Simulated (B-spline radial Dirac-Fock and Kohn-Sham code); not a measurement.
Level of theory: ΔSCF Dirac-Fock with Breit, self-energy and vacuum polarisation, finite nucleus, configuration average; a radial finite-basis atomic code. Free atoms and ions in their tabulated ground configurations, energies from the vacuum level.

Task: Order these levels by binding energy, lowest first.
A. Rn⁷⁺ 5d5/2
B. Db⁵⁺ 6s
C. Ge⁺ 3s
D. Ti³⁺ 3s
E. Bh⁺ 5d5/2
F. Hs³⁺ 6p1/2

Result: D (109.9 eV), F (112.3 eV), A (138.0 eV), B (148.7 eV), C (203.6 eV), E (226.2 eV).

Values without a named source are computed, but for edge energies of neutral atoms, which are taken from tables.
